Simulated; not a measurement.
Z-matrix (Å, degrees):
```
C
B 1 1.565
H 1 1.102 2 104.2
H 1 1.092 2 114.0 3 115.1
H 1 1.093 2 116.0 3 -116.5
Si 2 2.027 1 114.3 3 94.3
B 2 1.617 1 132.9 3 -83.2
F 6 1.609 2 114.7 1 -173.9
H 6 1.491 2 108.8 1 66.0
H 6 1.490 2 110.1 1 -52.9
H 7 1.201 2 122.2 1 90.2
H 7 1.201 2 121.5 1 -97.2
```

Charge 0, multiplicity 1.

List the r2SCAN/def2-TZVPP orbital energies in eV. (Best estimate.)

The calculation gave: Occupied: -1791.70, -665.91, -273.04, -180.28, -180.11, -142.07, -96.99, -96.91, -96.90, -30.99, -18.69, -14.43, -13.29, -11.58, -10.98, -10.95, -10.70, -10.52, -10.10, -8.79, -8.48, -8.26, -6.55. Lowest empty: -2.45, -2.33, 0.01, 0.86, 1.88, 2.21, 2.33, 2.90.
